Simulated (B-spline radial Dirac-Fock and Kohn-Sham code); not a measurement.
Form factor and incoherent scattering function of At⁵⁴⁺

System: the At⁵⁴⁺ ion, [Ar] 3d10 4s2 4p1.

The computed values come from an atomic code on a B-spline grid: configuration-average Dirac-Fock orbitals. f₀ is the Fourier transform of the spherical electron density, S the Waller-Hartree incoherent function, and s = sin θ/λ.

| s (Å⁻¹) | f₀ | S |
| --- | --- | --- |
| 0 | 31.000 | 0.000 |
| 0.05 | 30.983 | 0.018 |
| 0.1 | 30.934 | 0.073 |
| 0.15 | 30.852 | 0.163 |
| 0.2 | 30.738 | 0.288 |
| 0.25 | 30.592 | 0.446 |
| 0.3 | 30.416 | 0.634 |
| 0.35 | 30.211 | 0.851 |
| 0.4 | 29.977 | 1.095 |
| 0.45 | 29.716 | 1.361 |
| 0.5 | 29.430 | 1.648 |
| 0.6 | 28.787 | 2.273 |
| 0.7 | 28.062 | 2.946 |
| 0.8 | 27.269 | 3.647 |
| 0.9 | 26.423 | 4.359 |
| 1 | 25.537 | 5.071 |
| 1.1 | 24.626 | 5.773 |
| 1.2 | 23.701 | 6.461 |
| 1.4 | 21.851 | 7.786 |
| 1.6 | 20.054 | 9.046 |
| 1.8 | 18.354 | 10.250 |
| 2 | 16.770 | 11.398 |
| 2.5 | 13.354 | 14.008 |
| 3 | 10.667 | 16.236 |
| 3.5 | 8.636 | 18.149 |
| 4 | 7.181 | 19.810 |
| 5 | 5.517 | 22.461 |
| 6 | 4.673 | 24.378 |

f₀ starts at the number of electrons, 31, and has fallen to half at s ≈ 2.19 Å⁻¹. The sum of ⟨r²⟩ over the electrons is 0.8960 bohr².
